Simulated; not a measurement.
Species: Bk85+. Configuration: [Ne] 3s2.

All-electron calculation, scalar-relativistic Kohn-Sham, LDA (Slater exchange, Perdew-Wang correlation), spin-polarised, spherical densities, finite nucleus; Fermi nuclear charge, rms radius 5.82 fm (estimated from 0.836 A^(1/3) + 0.57 fm). Program: a radial shooting solver on a logarithmic mesh with Libxc functionals.

Energy parts (hartree):
| part | energy |
|---|---|
| total | -21487.7460 |
| kinetic | 27552.7052 |
| electron-nucleus | -50189.5066 |
| Hartree | 1343.7766 |
| exchange-correlation | -194.7212 |

Orbitals (lengths in bohr, moments of r in powers of bohr; r(max) is where P^2 peaks):
[
 {"orbital": "1s", "occ.": "2", "eigenvalue (hartree)": "-5173.889", "r(max)": "0.007365", "<r>": "0.01260"},
 {"orbital": "2s", "occ.": "2", "eigenvalue (hartree)": "-1234.230", "r(max)": "0.04421", "<r>": "0.05229"},
 {"orbital": "2p", "occ.": "6", "eigenvalue (hartree)": "-1064.316", "r(max)": "0.03823", "<r>": "0.04923"},
 {"orbital": "3s", "occ.": "2", "eigenvalue (hartree)": "-503.1331", "r(max)": "0.1206", "<r>": "0.1272"},
 {"orbital": "3p", "occ.": "0", "eigenvalue (hartree)": "-454.2269", "r(max)": "0.1226", "<r>": "0.1293"},
 {"orbital": "4s", "occ.": "0", "eigenvalue (hartree)": "-268.5977", "r(max)": "0.2401", "<r>": "0.2374"}
]

The highest occupied level is 3s at -13690.9 eV. The density falls to 0.001 e/bohr^3 at r = 0.38 bohr. Summed over all electrons, <r^2> = 0.06179 bohr^2, which gives a Langevin (diamagnetic) susceptibility term of -0.0489 x 10^-6 cm^3/mol. For comparison, the ionisation energy in NIST's Atomic Spectra Database is 13720 eV (theoretical). In exact Kohn-Sham theory the highest level is minus the ionisation energy, but local and semilocal functionals leave it too shallow, through self-interaction and a potential that decays too fast; potentials with the right tail come closer. The electron density at the nucleus is 1.048e+07 e/bohr^3 (large components only).

Beside tabulated values, note that scalar-relativistic runs lack spin-orbit coupling.

Time and hardware: the calculation behind this took 0.12 s of wall time on one thread (processor not recorded).
